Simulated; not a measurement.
The numbers below are computed, except where a source is named.
Bk XLIV, 54 electrons, occupied as [Kr] 4d10 4f8.

Level of theory: scalar-relativistic Kohn-Sham, LB94 model potential, spin-polarised, spherical densities, finite nucleus; open shells are filled with parallel spins first (spin-orbit coupling, left out, can overturn this in heavy ions); Fermi nuclear charge, rms radius 5.82 fm (estimated from 0.836 A^(1/3) + 0.57 fm) (a radial shooting solver on a logarithmic mesh with Libxc functionals).

Energy parts (eV):
kinetic: 1020175.17
electron-nucleus: -2059392.89
Hartree: 209074.76
(The LB94 potential has no energy functional, so no total or exchange-correlation energy is given.)

Orbitals (lengths in bohr, moments of r in powers of bohr; r(max) is where P^2 peaks; r(90%) holds 90 % of the orbital's charge):
| orbital | occ. | eigenvalue (eV) | <r^2> | r(90%) | r(max) | <1/r> |
|---|---|---|---|---|---|---|
| 1s up | 1 | -134236.4 | 0.0002240 | 0.0234 | 0.007352 | 135.4 |
| 1s down | 1 | -134236.5 | 0.0002240 | 0.0234 | 0.007352 | 135.4 |
| 2s up | 1 | -27072.36 | 0.003320 | 0.0826 | 0.04438 | 31.98 |
| 2s down | 1 | -27072.68 | 0.003320 | 0.0826 | 0.04438 | 31.98 |
| 2p up | 3 | -22391.56 | 0.003056 | 0.0817 | 0.03852 | 25.91 |
| 2p down | 3 | -22391.85 | 0.003056 | 0.0817 | 0.03852 | 25.91 |
| 3s up | 1 | -8242.124 | 0.02116 | 0.200 | 0.1259 | 11.76 |
| 3s down | 1 | -8240.855 | 0.02113 | 0.199 | 0.1259 | 11.77 |
| 3p up | 3 | -6955.789 | 0.02309 | 0.211 | 0.1299 | 10.08 |
| 3p down | 3 | -6953.791 | 0.02305 | 0.211 | 0.1299 | 10.09 |
| 3d up | 5 | -5933.814 | 0.01926 | 0.198 | 0.1064 | 9.293 |
| 3d down | 5 | -5932.606 | 0.01922 | 0.198 | 0.1064 | 9.299 |
| 4s up | 1 | -3331.947 | 0.09179 | 0.406 | 0.2755 | 5.315 |
| 4s down | 1 | -3319.293 | 0.09193 | 0.407 | 0.2756 | 5.309 |
| 4p up | 3 | -2894.921 | 0.1060 | 0.439 | 0.2951 | 4.659 |
| 4p down | 3 | -2883.158 | 0.1063 | 0.439 | 0.2952 | 4.650 |
| 4d up | 5 | -2498.251 | 0.1101 | 0.454 | 0.2943 | 4.272 |
| 4d down | 5 | -2486.704 | 0.1105 | 0.455 | 0.2945 | 4.264 |
| 4f up | 7 | -2112.562 | 0.09636 | 0.437 | 0.2456 | 3.995 |
| 4f down | 1 | -2101.230 | 0.09658 | 0.438 | 0.2453 | 3.995 |
| 5s up | 0 | -1779.667 | 0.2973 | 0.717 | 0.5214 | 2.853 |
| 5s down | 0 | -1774.242 | 0.2983 | 0.718 | 0.5222 | 2.848 |
| 5p up | 0 | -1599.040 | 0.3419 | 0.770 | 0.5613 | 2.579 |
| 5p down | 0 | -1594.137 | 0.3433 | 0.772 | 0.5623 | 2.573 |

The highest occupied level is 4f down at -2101.2 eV. The density falls to 0.001 e/bohr^3 at r = 0.93 bohr.

Time and hardware: the calculation behind this needed 0.28 s of wall time on one thread (processor not recorded).
